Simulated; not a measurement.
All-electron atom: Rn in [Hg] 6p5 6d1 (not the ground configuration). Method: scalar-relativistic Kohn-Sham, LDA (Slater exchange, Perdew-Wang correlation), spin-polarised, spherical densities, finite nucleus; open shells are filled with parallel spins first (spin-orbit coupling, left out, can overturn this in heavy ions); Fermi nuclear charge, rms radius 5.6915 fm; computed with a radial shooting solver on a logarithmic mesh with Libxc functionals.

Unscreened Slater integrals over Kohn-Sham orbitals (eV). They are taken over the spin-up orbitals. Empty in this configuration: 7s.

\begin{tabular}{lr}
integral & value \\ \hline
F0(6d,6d) & 3.8147 \\
F2(6d,6d) & 1.7845 \\
F4(6d,6d) & 1.1161 \\
F0(6d,6p) & 5.1462 \\
F2(6d,6p) & 1.6100 \\
G1(6d,6p) & 1.3685 \\
G3(6d,6p) & 0.83361 \\
F0(6d,6s) & 5.2567 \\
G2(6d,6s) & 0.49329 \\
F0(6d,5d) & 5.3675 \\
F2(6d,5d) & 0.58000 \\
F4(6d,5d) & 0.19147 \\
G0(6d,5d) & 0.084937 \\
G2(6d,5d) & 0.10619 \\
G4(6d,5d) & 0.087888 \\
F0(6d,7s) & 4.0948 \\
G2(6d,7s) & 1.8626 \\
F0(6p,6p) & 10.347 \\
F2(6p,6p) & 5.5861 \\
F0(6p,6s) & 11.505 \\
G1(6p,6s) & 7.0219 \\
F0(6p,5d) & 12.809 \\
F2(6p,5d) & 4.0137 \\
G1(6p,5d) & 1.3441 \\
G3(6p,5d) & 1.2029 \\
F0(6p,7s) & 5.5400 \\
G1(6p,7s) & 0.56098 \\
F0(6s,6s) & 13.329 \\
F0(6s,5d) & 15.789 \\
G2(6s,5d) & 2.9895 \\
F0(6s,7s) & 5.6720 \\
G0(6s,7s) & 0.20383 \\
F0(5d,5d) & 22.770 \\
F2(5d,5d) & 12.006 \\
F4(5d,5d) & 8.0967 \\
F0(5d,7s) & 5.8553 \\
G2(5d,7s) & 0.18010 \\
F0(7s,7s) & 4.4402 \\
\end{tabular}

Derived for the open shells (J is the average intra-shell exchange parameter used in DFT+U). 6p: J = F2/5 = 1.117 eV. 6d: Racah B = F2/49 - 5 F4/441 = 0.02377 eV, C = 35 F4/441 = 0.08858 eV, C/B = 3.73, F4/F2 = 0.625, J = (F2 + F4)/14 = 0.2072 eV.

Cost: the run behind this took 0.46 s (wall time) on one thread (processor not recorded).
